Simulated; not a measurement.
Reactions of C3H6S (`CCC=S`).

Calculated with an electronic-structure code (gas phase, PBE0-D4/def2-TZVP geometries, no zero-point term in ΔE). CCSD(T)/CBS adds triple-zeta CCSD(T) − MP2 to the extrapolated MP2 energy (def2 sets, frozen cores). This one scheme is used for every species. Functionals use def2-TZVPP. Each species was taken in one conformer, which may not be the lowest.

| reaction | CCSD(T)/CBS(def2) (kJ/mol) |
| --- | --- |
| `CCC=S` → `C=CSC` | 15 |
| `CCC=S` + `[CH3][Al]([OH])[F]` → `C[O][Al]([CH3])[F]` + `CC=S` | 63 |
| `CCC=S` → `C1CSC1` | ? |
| `CCC=S` + CH₃OH → `COCC=S` + CH₄ | 30 |

(1) Fill in the missing values. (An estimate is asked.)

Largest T1 diagnostic: 0.016, for `CC=S`.

Answers

(1) The calculation gave: `CCC=S` → `C1CSC1`: +5.4 kJ/mol.

Wall times of runs on species here: PBE0-D4/def2-TZVP vibrational analysis (9 runs), 1.7 s to 3 min each. They ran on 2 to 4 threads of various AMD EPYC and Arm Neoverse processors (where recorded). Some shared hosts; development build.
